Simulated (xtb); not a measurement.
xtb input (GFN1-xTB):

```bash
xtb mol.xyz --gfn 1 --sp --chrg 0 --uhf 1
```
mol.xyz:
```
15

C     -2.56198286     0.05753583    -0.38844115
C     -1.28144615    -0.63322418    -0.12899469
C     -0.02953146     0.06903181    -0.01122084
O      0.02950273     1.29426185    -0.12324829
C      1.21501168    -0.76549955     0.25702860
C      2.48839542     0.05833401     0.36601850
H     -2.40906304     1.13178973    -0.47155074
H     -3.02605074    -0.31156164    -1.31029119
H     -3.28341644    -0.14165414     0.41234371
H     -1.27738419    -1.71290903    -0.02189599
H      1.04397723    -1.34173457     1.17306031
H      1.30013477    -1.51084446    -0.54148795
H      3.34756726    -0.58590836     0.55792392
H      2.41377900     0.78598512     1.17412941
H      2.67175459     0.61567498    -0.55258775
```

Output:

```
           -------------------------------------------------
          |                Calculation Setup                |
           -------------------------------------------------

           -------------------------------------------------
          |                 G F N 1 - x T B                 |
           -------------------------------------------------

        Reference                      10.1021/acs.jctc.7b00118
      * Hamiltonian:
        H0-scaling (s, p, d)           1.850000    2.250000    2.000000
        zeta-weighting                 0.000000
      * Dispersion:
        s8                             2.400000
        a1                             0.630000
        a2                             5.000000
        s9                             0.000000
      * Repulsion:
        kExp                           1.500000
        rExp                           1.000000
      * Coulomb:
        alpha                          2.000000
        third order                    atomic
        anisotropic                    false
      * Halogen bond correction:
        rad-scale                      1.300000
        damping                        0.440000

          ...................................................
          :                      SETUP                      :
          :.................................................:
          :  # basis functions                  42          :
          :  # atomic orbitals                  42          :
          :  # shells                           30          :
          :  # electrons                        35          :
          :  # halogen bonds                     0          :
          :  max. iterations                   250          :
          :  Hamiltonian                  GFN1-xTB          :
          :  restarted?                      false          :
          :  GBSA solvation                  false          :
          :  PC potential                    false          :
          :  electronic temp.          300.0000000     K    :
          :  accuracy                    1.0000000          :
          :  -> integral cutoff          0.2500000E+02      :
          :  -> integral neglect         0.1000000E-07      :
          :  -> SCF convergence          0.1000000E-05 Eh   :
          :  -> wf. convergence          0.2000000E-04 e    :
          :  Broyden damping             0.4000000          :
          :  net charge                          0          :
          :  unpaired electrons                  1          :
          ...................................................

 iter      E             dE          RMSdq      gap      omega  full diag
   1    -20.2189176 -0.202189E+02  0.803E+00    4.84       0.0  T
   2    -20.2984842 -0.795666E-01  0.488E+00    4.42       1.0  T
   3    -20.2938009  0.468330E-02  0.150E+00    4.66       1.0  T
   4    -20.3046925 -0.108916E-01  0.172E-01    4.54       1.0  T
   5    -20.3048717 -0.179157E-03  0.243E-02    4.53       1.1  T
   6    -20.3048797 -0.799368E-05  0.366E-03    4.54       7.0  T
   7    -20.3048798 -0.931476E-07  0.127E-03    4.53      20.3  T
   8    -20.3048798 -0.949202E-08  0.400E-04    4.53      64.5  T
   9    -20.3048798 -0.155856E-08  0.802E-05    4.53     322.1  T
  10    -20.3048798  0.213163E-11  0.393E-05    4.53     656.2  T

   *** convergence criteria satisfied after 10 iterations ***

         #    Occupation            Energy/Eh            Energy/eV
      -------------------------------------------------------------
         1        2.0000           -0.7657385             -20.8368
       ...           ...                  ...                  ...
        12        2.0000           -0.5309373             -14.4475
        13        2.0000           -0.5097746             -13.8717
        14        2.0000           -0.5060644             -13.7707
        15        2.0000           -0.4937245             -13.4349
        16        2.0000           -0.4856246             -13.2145
        17        2.0000           -0.4329990             -11.7825
        18        1.0000           -0.3971425             -10.8068 (HOMO)
        19                         -0.2304918              -6.2720 (LUMO)
        20                         -0.1465718              -3.9884
        21                         -0.1321170              -3.5951
        22                         -0.1194192              -3.2496
        23                         -0.0984396              -2.6787
       ...                                ...                  ...
        42                          0.6500044              17.6875
      -------------------------------------------------------------
                  HL-Gap            0.1666508 Eh            4.5348 eV
             Fermi-level           -0.3644440 Eh           -9.9170 eV

 SCC (total)                   0 d,  0 h,  0 min,  0.011 sec
 SCC setup                      ...        0 min,  0.000 sec (  0.952%)
 Dispersion                     ...        0 min,  0.000 sec (  0.475%)
 classical contributions        ...        0 min,  0.000 sec (  0.209%)
 integral evaluation            ...        0 min,  0.003 sec ( 23.800%)
 iterations                     ...        0 min,  0.003 sec ( 26.197%)
 molecular gradient             ...        0 min,  0.005 sec ( 47.161%)
 printout                       ...        0 min,  0.000 sec (  1.084%)

         :::::::::::::::::::::::::::::::::::::::::::::::::::::
         ::                     SUMMARY                     ::
         :::::::::::::::::::::::::::::::::::::::::::::::::::::
         :: total energy             -20.062724549685 Eh    ::
         :: gradient norm              0.021011252863 Eh/a0 ::
         :: HOMO-LUMO gap              4.534797781841 eV    ::
         ::.................................................::
         :: SCC energy               -20.304879765338 Eh    ::
         :: -> electrostatic           0.054596325032 Eh    ::
         :: repulsion energy           0.247027487068 Eh    ::
         :: dispersion energy         -0.004872271414 Eh    ::
         :: halogen bond corr.         0.000000000000 Eh    ::
         :: add. restraining           0.000000000000 Eh    ::
         :: total charge               0.000000000000 e     ::
         :::::::::::::::::::::::::::::::::::::::::::::::::::::

           -------------------------------------------------
          |                Property Printout                |
           -------------------------------------------------

    * Orbital Energies and Occupations

         #    Occupation            Energy/Eh            Energy/eV
      -------------------------------------------------------------
         1        2.0000           -0.7657385             -20.8368
       ...           ...                  ...                  ...
         6        2.0000           -0.6008134             -16.3490
         7        2.0000           -0.5872436             -15.9797
         8        2.0000           -0.5765459             -15.6886
         9        2.0000           -0.5474400             -14.8966
        10        2.0000           -0.5466653             -14.8755
        11        2.0000           -0.5392981             -14.6750
        12        2.0000           -0.5309373             -14.4475
        13        2.0000           -0.5097746             -13.8717
        14        2.0000           -0.5060644             -13.7707
        15        2.0000           -0.4937245             -13.4349
        16        2.0000           -0.4856246             -13.2145
        17        2.0000           -0.4329990             -11.7825
        18        1.0000           -0.3971425             -10.8068 (HOMO)
        19                         -0.2304918              -6.2720 (LUMO)
        20                         -0.1465718              -3.9884
        21                         -0.1321170              -3.5951
        22                         -0.1194192              -3.2496
        23                         -0.0984396              -2.6787
        24                         -0.0826227              -2.2483
        25                         -0.0815442              -2.2189
        26                         -0.0624144              -1.6984
        27                         -0.0550030              -1.4967
        28                         -0.0430447              -1.1713
        29                          0.0545723               1.4850
       ...                                ...                  ...
        42                          0.6500044              17.6875
      -------------------------------------------------------------
                  HL-Gap            0.1666508 Eh            4.5348 eV
             Fermi-level           -0.3644440 Eh           -9.9170 eV

  Mulliken/CM5 charges         n(s)   n(p)   n(d)
     1C    -0.06523 -0.20974   1.004  3.061  0.000
     2C    -0.02248 -0.08115   1.114  2.908  0.000
     3C     0.35646  0.37764   1.043  2.601  0.000
     4O    -0.51876 -0.56946   1.739  4.779  0.000
     5C    -0.07517 -0.17856   1.037  3.039  0.000
     6C    -0.06908 -0.21826   1.001  3.068  0.000
     7H     0.06544  0.12218   0.935  0.000  0.000
     8H     0.05627  0.10740   0.944  0.000  0.000
     9H     0.05627  0.10740   0.944  0.000  0.000
    10H     0.03416  0.09021   0.966  0.000  0.000
    11H     0.03682  0.09251   0.963  0.000  0.000
    12H     0.03682  0.09251   0.963  0.000  0.000
    13H     0.02429  0.07559   0.976  0.000  0.000
    14H     0.04210  0.09587   0.958  0.000  0.000
    15H     0.04210  0.09587   0.958  0.000  0.000

Wiberg/Mayer (AO) data.
largest (>0.10) Wiberg bond orders for each atom

 ---------------------------------------------------------------------------
     #   Z sym  total        # sym  WBO       # sym  WBO       # sym  WBO
 ---------------------------------------------------------------------------
     1   6 C    3.994 --     2 C    1.104     7 H    0.978     8 H    0.942
                             9 H    0.942
     2   6 C    3.560 --     3 C    1.224     1 C    1.104    10 H    0.980
                             4 O    0.147
     3   6 C    3.903 --     4 O    1.649     2 C    1.224     5 C    0.977
     4   8 O    1.941 --     3 C    1.649     2 C    0.147
     5   6 C    3.996 --     6 C    1.019     3 C    0.977    12 H    0.960
                            11 H    0.960
     6   6 C    3.994 --     5 C    1.019    13 H    0.989    15 H    0.985
                            14 H    0.985
     7   1 H    1.007 --     1 C    0.978
     8   1 H    1.003 --     1 C    0.942
     9   1 H    1.003 --     1 C    0.942
    10   1 H    1.002 --     2 C    0.980
    11   1 H    1.006 --     5 C    0.960
    12   1 H    1.006 --     5 C    0.960
    13   1 H    1.005 --     6 C    0.989
    14   1 H    1.005 --     6 C    0.985
    15   1 H    1.005 --     6 C    0.985
 ---------------------------------------------------------------------------

Topologies differ in total number of bonds
Writing topology from bond orders to xtbtopo.mol

 dipole moment from electron density (au)
     X       Y       Z
  -0.6000  -1.6333   0.0715  total (Debye):    4.426

           -------------------------------------------------
          | TOTAL ENERGY              -20.062724549685 Eh   |
          | GRADIENT NORM               0.021011252863 Eh/α |
          | HOMO-LUMO GAP               4.534797781841 eV   |
           -------------------------------------------------

------------------------------------------------------------------------
------------------------------------------------------------------------
 total:
 SCF:
Note: The following floating-point exceptions are signalling: IEEE_DENORMAL
normal termination of xtb
```
